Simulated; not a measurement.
Consider the ligand exchange at the Si–O bond: `[SiH3]O[SiH](Br)O[SiH3]` + `OC(S)S` → `OC(S)S[SiH3]` + `O[SiH](Br)O[SiH3]`.

Gas-phase electronic energies from the program, PBE0-D4/def2-TZVP geometries. CCSD(T)/CBS is the MP2 limit (def2-TZVPP, def2-QZVPP) plus CCSD(T) − MP2 in def2-TZVPP, frozen cores. DFT in def2-TZVPP. B3LYP here is the variant with VWN-RPA as its local correlation; programs differ in this. For Br outer-core shells are correlated without core-valence functions, which leaves a few kJ/mol of doubt a bond. Scalar relativity is left out up to krypton. Each species was taken in one conformer, which may not be the lowest.

`[SiH3]O[SiH](Br)O[SiH3]`:

```xyz
13

Si   -0.133    2.431   -0.516
O    -1.064    1.080   -0.384
Si   -1.103   -0.515   -0.619
Br    0.112   -0.998   -2.419
O    -0.490   -1.311    0.644
Si    0.892   -1.925    1.295
H     0.029    2.792   -1.945
H    -0.830    3.520    0.208
H     1.199    2.189    0.093
H    -2.489   -0.943   -0.845
H     1.346   -3.094    0.503
H     0.579   -2.340    2.682
H     1.952   -0.885    1.305
```

`OC(S)S`:

Cartesian coordinates in Å:
```
O -1.540 0.464 0.127
C -0.202 0.466 -0.229
S 0.117 -1.022 -1.246
S 0.967 0.641 1.152
H -1.702 -0.282 0.715
H -0.052 1.360 -0.835
H 1.456 -0.971 -1.184
H 0.956 -0.657 1.501
```

`OC(S)S[SiH3]`:

Cartesian coordinates in Å:
```
O -1.162 1.279 0.098
C -0.280 0.556 0.880
S -0.907 0.506 2.598
S -0.001 -1.158 0.299
Si 0.814 -0.695 -1.626
H -2.001 0.804 0.072
H 0.666 1.094 0.851
H -0.175 -0.545 3.000
H 1.849 0.360 -1.480
H 1.419 -1.961 -2.108
H -0.222 -0.241 -2.585
```

`O[SiH](Br)O[SiH3]`:

Z-matrix (Å, degrees):
```
Si
Br 1 2.228
O 1 1.616 2 107.5
O 1 1.623 2 109.8 3 122.8
H 1 1.468 2 109.6 3 -120.2
Si 3 1.645 1 145.6 2 1.0
H 4 0.959 1 119.3 2 -48.7
H 6 1.484 3 109.9 1 64.7
H 6 1.483 3 110.2 1 -56.2
H 6 1.482 3 107.3 1 -176.0
```

Task: Is it downhill or uphill in electronic energy at CCSD(T)/CBS, and by how much? (Estimate.)

Result: the program gave: Uphill: ΔE = +11.0 kcal/mol.

Task: What do these levels give: PBE-D4, r2SCAN, PBE0, B3LYP, SCS-MP2/def2-TZVPP, CCSD(T)/def2-TZVPP? (Estimate.)

Result: Computed: PBE-D4 7.3, r2SCAN 9.6, PBE0 8.3, B3LYP 11.6, SCS-MP2/def2-TZVPP 12.2, CCSD(T)/def2-TZVPP 11.4 kcal/mol.

Largest T1 diagnostic among the species: 0.012.

In def2-TZVPP, CCSD(T) changes the Hartree–Fock value by −4.3 kcal/mol (the triples alone add −0.9 kcal/mol) and MP2 changes it by −5.1 kcal/mol. From PBE to PBE0 (25 % exact exchange), in def2-TZVPP and without D4, ΔE moves by +1.3 kcal/mol.

Wall times of runs on species here (8 to 13 atoms): PBE-D4/def2-TZVPP single point (4 runs), 1.9 to 2.6 s each on 2 to 4 threads, plus one NVIDIA H100 GPU for one of the runs; MP2/def2-QZVPP single point (4 runs), 5.5 to 24 s each on 2 to 4 threads, plus one NVIDIA H100 GPU for one of the runs; PBE0-D4/def2-TZVP relaxation (4 runs), 30 s to 4.5 min each on 2 to 4 threads, plus one NVIDIA H100 GPU for one of the runs; PBE0-D4/def2-TZVP vibrational analysis (2 runs), 97 s to 3 min each on 2 to 4 threads. They ran on various AMD EPYC and Arm Neoverse processors. The hosts and some GPUs were shared, so the times are rough. The program was a development build.
